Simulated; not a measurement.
Task: These are the eigenvalues of the occupied orbitals of an atom or ion with whole-number occupations (Ry). Method: non-relativistic Kohn-Sham, TPSS, spin-polarised, spherical densities, point nucleus; meta-GGA in the generalised Kohn-Sham scheme; computed with a radial shooting solver on a logarithmic mesh with Libxc functionals.

orbital  eigenvalue
1s up     -7358.273
1s down   -7357.633
2s up     -1631.028
2s down   -1630.701
2p up     -1596.216
2p down   -1595.603
3s up     -675.5808
3s down   -673.6133
3p up     -661.9026
3p down   -659.8909

Which element is it, and in what charge state? The configuration may be excited. Open shells, if any, are filled with parallel spins first.

Result: Z = 89, actinium, charge +73: Ac73+ in [Ne] 3s2 3p4. The list shows which subshells hold electrons but not how many an open one holds; the 1s level, -3679.1 hartree, gives Z - s = 85.8 by -(Z - s)^2/2, which with screening narrows Z to a few neighbours, and the depths of the outer levels then fix element, charge and occupations together.

Cost: the calculation behind this took 0.1 s of wall time on one thread (processor not recorded).
